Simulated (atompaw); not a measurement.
Building the PAW (atompaw) potential for neodymium (PBE, scalar-relativistic).

Input for atompaw 4.2.0.5:

```
Nd 60
GGA-PBE scalarrelativistic loggrid 2001 logderivrange -5 5 251
6 6 5 4 0 0
6 1 0
5 2 0.5
4 3 3.5
0 0 0
c
c
c
c
v
v
c
c
c
v
v
c
c
v
v
3
3.00 2.45 2.00 2.60
n
n
y
0.4
n
y
2.7
n
custom rrkj gramschmidtortho besselshape
bessel
1.75
2.40
2.60
3.00
3.00
3.00
1.70
1.70
PWSCFOUT
UPFDX 0.0125d0 UPFXMIN -7.d0 UPFZMESH 60.d0
END
```

Command:

```bash
atompaw < Nd.input > Nd.log
```

Output (summary file):

```
[... start of the log left out ...]
         rc =    3.0056744871783279
        irc =         1514
   rc_shape =    2.4555445130833626
    rc_vloc =    2.0061013173732816
    rc_core =    2.6090723931438538
   Vloc: truncated form - Vps(r)=A.sin(qr)/r for r<rc
   Projector type: RRKJ pseudization + Gram-Schmidt ortho.
   Bessel compensation charge shape zeroed at   2.4555E+00

 Number of basis functions     8
 No.   n  nodes  l      Energy         Cp coeff         Occ
  1    5    4    0   -0.3090273E+01  0.1000000E+01  0.2000000E+01
  2    6    5    0   -0.2720255E+00 -0.8891469E-01  0.2000000E+01
  3    5    3    1   -0.1717053E+01  0.1000000E+01  0.6000000E+01
  4    6    4    1   -0.9540683E-01 -0.9278688E+00  0.0000000E+00
  5    5    2    2   -0.1773907E+00  0.1000000E+01  0.5000000E+00
  6  999    3    2    0.4000000E+00  0.2570907E+00  0.0000000E+00
  7    4    0    3   -0.3057216E+00  0.1000000E+01  0.3500000E+01
  8  999    1    3    0.2700000E+01  0.1180641E-01  0.0000000E+00

 Eigenvalues of overlap operator (in the basis of projectors):
    1       -2.46287426E+02
    2       -7.01452674E-01
    3        1.07344489E-01
    4        3.50284555E+00
    5        4.46028936E+00
    6        4.63032970E+00
    7        6.47090752E+01
    8        1.14426919E+05

The overlap operator has at least one negative eigenvalue!
It might be not positive definite...
Program is stopping.
This probably means that your projectors are too similar
or that your PAW basis is incomplete.
Advice: try to change your input parameters (f.i. : reference energies).
```

The run stopped because the overlap operator built from these waves and projectors is not positive definite.

The run took about 14 s on one core of a shared server CPU.
